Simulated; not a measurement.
Neutral seaborgium, 106 electrons, occupied as [Rn] 5f14 6d4 7s2 (the NIST ground configuration).

Method: scalar-relativistic Kohn-Sham, PBE, spin-polarised, spherical densities, finite nucleus; open shells are filled with parallel spins first (spin-orbit coupling, left out, can overturn this in heavy ions); Fermi nuclear charge, rms radius 5.97 fm (estimated from 0.836 A^(1/3) + 0.57 fm); hard spherical wall at 5 bohr; computed with a radial shooting solver on a logarithmic mesh with Libxc functionals.

Energy parts (eV):
part                       energy
total                 -1100817.54
kinetic                1394593.73
electron-nucleus      -2878416.68
Hartree                 399725.37
exchange-correlation    -16719.97

Orbitals (lengths in bohr, moments of r in powers of bohr; <r^-3> diverges for s and p1/2; r(max) is where P^2 peaks; r(90%) holds 90 % of the orbital's charge):
orbital  occ.  eigenvalue (eV)       <r^4>  <r^-3>    r(max)  r(90%)
1s down     1        -165696.6   8.798e-08       -  0.006076  0.0205
1s up       1        -165696.6   8.798e-08       -  0.006076  0.0205
2s up       1        -32840.77  0.00001112       -   0.03813  0.0718
2s down     1        -32840.69  0.00001112       -   0.03813  0.0718
2p up       3        -25598.43  0.00001216   89220   0.03432  0.0734
2p down     3        -25598.36  0.00001216   89220   0.03432  0.0734
3s up       1        -8654.316   0.0003926       -    0.1094   0.174
3s down     1        -8654.296   0.0003926       -    0.1094   0.174
3p up       3        -6704.060   0.0005380   22920    0.1161   0.189
3p down     3        -6704.040   0.0005379   22920    0.1161   0.189
3d up       5        -5375.877   0.0004271    2179   0.09577   0.179
3d down     5        -5375.829   0.0004271    2179   0.09577   0.179
4s up       1        -2384.396    0.007439       -    0.2424   0.362
4s down     1        -2384.338    0.007439       -    0.2424   0.362
4p up       3        -1751.563     0.01138    6482    0.2667   0.403
4p down     3        -1751.511     0.01138    6482    0.2667   0.403
4d up       5        -1245.384     0.01387   576.2    0.2692   0.425
4d down     5        -1245.321     0.01387   576.2    0.2692   0.425
4f up       7        -753.9294     0.01323   134.5    0.2283   0.421
4f down     7        -753.8710     0.01322   134.5    0.2283   0.421
5s up       1        -574.9441      0.1138       -    0.4875   0.712
5s down     1        -574.7987      0.1138       -    0.4875   0.712
5p up       3        -368.2083      0.2006    1761    0.5516   0.821
5p down     3        -368.0887      0.2006    1760    0.5517   0.821
5d up       5        -189.4423      0.3664   134.5    0.6103   0.957
5d down     5        -189.3301      0.3652   134.5    0.6104   0.956
6s up       1         -87.0734       2.466       -    0.9990    1.54
6s down     1         -86.3050       2.405       -    0.9967    1.53
6p up       3         -37.4192       7.007   285.2     1.223    2.00
6p down     3         -35.8362       6.751   294.2     1.215    1.98
5f up       7         -26.0535       1.525   19.61    0.7035    1.34
5f down     7         -25.6669       1.444   19.82    0.7030    1.33
7s up       1          -4.3576       73.89       -     2.485    3.64
7s down     1          -2.2760       77.23       -     2.517    3.68
6d up       4          -1.3824       41.25   9.362     1.763    3.23
6d down     0           0.8687       43.07   9.456     1.746    3.28
7p up       0           5.0604       116.4   54.18     3.090    3.99
7p down     0           6.6794       120.0   50.62     3.126    4.01
6f up       0          16.8715       126.7  0.7772     3.224    4.07
6f down     0          18.5531       131.8  0.6778     3.283    4.09
7d up       0          19.1581       142.8   8.410     3.652    4.21
7d down     0          20.5257       143.5   8.645     3.675    4.22

The highest occupied level is 6d up at -1.382 eV. The electron density at the nucleus is 2.341e+07 e/bohr^3 (large components only). The density falls to 0.001 e/bohr^3 at r = 4.29 bohr. Summed over all electrons, <r^2> = 75.12 bohr^2, which gives a Langevin (diamagnetic) susceptibility term of -59.5 x 10^-6 cm^3/mol.

The run behind this needed 0.38 s (wall time) on one thread (processor not recorded).
